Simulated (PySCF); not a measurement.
CH₉NSi₂, SMILES CN([SiH3])[SiH3]. Heavy atoms are numbered as in [SiH3:1][N:2]([CH3:3])[SiH3:4]. Hydrogens are named by the atom that carries them.

The structure is a stationary point at ωB97X-D3(BJ)/def2-SVP.

Calculation: ωB97X/def2-TZVP (PySCF).

ESP charges are fitted to the potential on shells at 1.4 to 2.0 van der Waals radii. Atomic charges (e), one atom of each kind:

| atom | Löwdin | ESP fit | Mulliken | IAO | meta-Löwdin |
|---|---|---|---|---|---|
| Si1 (SiH3) | 0.20 | [?] | 0.25 | 0.79 | 0.64 |
| N2 | -0.14 | [?] | -0.30 | -0.80 | -0.67 |
| C3 (CH3) | -0.34 | [?] | -0.31 | -0.29 | -0.22 |
| H on Si1 | -0.05 | -0.07 | -0.05 | -0.15 | -0.12 |
| H on C3 | 0.12 | 0.17 | 0.13 | 0.14 | 0.11 |

Problem. Fill in the missing entries. (Estimate from the structure and the level; the computed values follow.)

Solution. 
- Si1 (SiH3), ESP fit: 0.23
- N2, ESP fit: -0.09
- C3 (CH3), ESP fit: -0.49

Computed Mayer and Wiberg (Löwdin basis) orders of the bonds:
```tsv
bond	Mayer	Wiberg
Si1–N2	1.09	1.33
N2–C3	0.93	1.33
N2–Si4	1.09	1.33
```
